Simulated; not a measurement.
Results of a calculation; reference values are marked as such.
Cd II, 47 electrons, occupied as [Kr] 4d10 5p1 (not the ground configuration). Level of theory: Dirac Kohn-Sham, LDA (Slater exchange, Perdew-Zunger correlation), spin-unpolarised, spherical densities, finite nucleus; open shells fill j = l - 1/2 first; Fermi nuclear charge, rms radius 4.6087 fm (a radial shooting solver on a logarithmic mesh with Libxc functionals).

Normalised radial functions P(r) = r R(r) (large component), r in bohr:

| r | 3d5/2 |
|---|---|
| 0.002188 | 0.0000 |
| 0.003398 | 0.0001 |
| 0.005276 | 0.0004 |
| 0.008258 | 0.0016 |
| 0.01282 | 0.0054 |
| 0.01991 | 0.0181 |
| 0.03091 | 0.0568 |
| 0.048 | 0.1641 |
| 0.07513 | 0.4255 |
| 0.1167 | 0.9051 |
| 0.1811 | 1.4950 |
| 0.2812 | 1.7463 |
| 0.4367 | 1.2828 |
| 0.678 | 0.5016 |
| 1.061 | 0.0778 |
| 1.648 | 0.0036 |
| 2.559 | 0.0000 |
| 3.973 | 0.0000 |
| 6.168 | 0.0000 |
| 9.655 | 0.0000 |

3d5/2: eigenvalue -401.11 eV, 0 radial nodes, <r> = 0.336 bohr, 90 % of the charge inside 0.532 bohr.

The run behind this took 0.13 s on one thread of Arm Neoverse V2. The host was shared with other jobs, which can slow a run.
